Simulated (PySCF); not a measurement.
Two structures of CH$_{4}$O$_{2}$Si, closed shell, reached by relaxing down either side of one saddle point (PBE0-D4/def2-TZVP). Energies are electronic, without zero-point energy. Program: PySCF 2.14 with density fitting (its default auxiliary sets; JK sets also for MP2 and CCSD(T)). Basis: def2-TZVPP and def2-QZVPP. Cores are frozen in the correlated methods. Extrapolation: Hartree–Fock as exp(−7.88 √X), correlation as X^−2.97. First:

```
atom    x (Å)    y (Å)    z (Å)
 Si1  -0.5182  -0.6987  -1.1510
  H2   0.6424   0.1945  -0.8945
  H3  -0.4930  -1.1250  -2.5730
  H4  -1.7766   0.0366  -0.8729
  H5  -0.4250  -1.8906  -0.2720
  O6  -0.1210   0.5718   2.1244
  C7   0.8534   1.1628   1.9229
  O8   1.8269   1.7536   1.7227
```

Second:

```xyz
8
angstrom
Si -0.9162 -0.6586 -0.2684
H 1.4785 0.7751 -0.5710
H -0.3030 -0.6201 -1.6215
H -2.2642 -0.0505 -0.2865
H -0.9706 -2.0463 0.2417
O 0.0336 0.2366 0.7746
C 1.1735 0.8814 0.4863
O 1.7891 1.5032 1.2892
```

Q: Which bonds change from the first to the second?

A: SiH₄ + CO₂ → CH₄O₂Si ([O][CH][O][SiH3]); bonds formed: Si1–O6, H2–C7; bonds broken: Si1–H2.

Q: Give the saddle point's structure and its height above each. (An estimate is asked for; the value comes from the calculation.)

A: The calculation gives: 1.882 eV above the first and 2.382 eV above the second (CCSD(T) at an estimated basis limit (MP2 extrapolated from triple and quadruple zeta, plus CCSD(T) − MP2 in triple zeta)).
Si1  (-0.567, -0.510, -0.523)
H2  (0.801, 0.433, -0.450)
H3  (-0.257, -0.648, -1.985)
H4  (-1.866, 0.192, -0.468)
H5  (-0.455, -1.875, 0.028)
O6  (-0.191, 0.206, 1.372)
C7  (0.803, 0.761, 0.903)
O8  (1.732, 1.442, 1.124)
(Å)

T1 diagnostic: at most 0.020.

Labels in which every atom is bracketed show which atoms are joined, not bond orders.

For scale, one of the runs: CCSD(T)/def2-TZVPP, 191 basis functions, launched by `OMP_NUM_THREADS=4 python run.py`. Hardware: 4 CPU threads of an Arm Neoverse V2, shared host. Wall time 5.6 min; peak host memory 2.2 GiB.
